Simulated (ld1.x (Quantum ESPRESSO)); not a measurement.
# Transferability test, TM potential for Cu

```json
{
 "Element": "copper",
 "Generator": "ld1.x (Quantum ESPRESSO) 7.5",
 "Type": "norm-conserving Troullier–Martins (Kleinman–Bylander form)",
 "Functional": "BLYP",
 "Relativity": "scalar-relativistic",
 "Frozen core": "[Ne]",
 "Valence charge": "19",
 "Reference configuration": "3s2 3p6 3d10 4s1 4p0",
 "Partial waves": "3s (bound): rc 0.80 bohr; 3p (bound): rc 0.85 bohr; 3d (bound): rc 0.95 bohr",
 "Local potential": "all-electron potential smoothed inside 0.80 bohr (lloc = -1)",
 "Core correction": "Bessel-smoothed model core inside 0.54 bohr"
}
```

Occupied shells without a wave of their own: 4s. They enter only through the test configuration that unscreens the potential, and ld1.x also counts them in the model core charge.

Energies are relative to the spin-unpolarised reference configuration 3s2 3p6 3d10 4s1 4p0; without spin polarisation the order of configurations can differ from experiment.

ld1.x takes every shell without a wave as core, so the model core holds the 4s electrons as well and exchange and correlation see them twice. This cancels in the reference configuration, but the file is broken for other ones, and its errors say nothing about a proper core correction.

```tsv
valence configuration	charge	ΔE all-electron (eV)	error AE − PS (meV)
3s2 3p6 3d10 4s0 4p0	+1	8.277	-216
3s2 3p6 3d9 4s0 4p0	+2	29.657	-427
3s2 3p6 3d8 4s0 4p0	+3	68.686	-666
3s2 3p6 3d10 4s0.5 4p0	+0.5	3.204	-77
3s2 3p6 3d10 4s0 4p1	0	4.190	-124
3s2 3p6 3d7 4s0 4p0	+4	128.367	-902
3s2 3p6 3d9 4s2 4p0	0	1.901	+123
```

Levels in the configuration 3s2 3p6 3d7 4s0 4p0:

| level | all-electron (eV) | pseudo (eV) |
| --- | --- | --- |
| 3s | -183.533 | -183.835 |
| 3p | -140.476 | -140.778 |
| 3d | -70.894 | -71.108 |

Run time: the calculation behind this took 1.5 s (wall time) on one thread (processor not recorded).
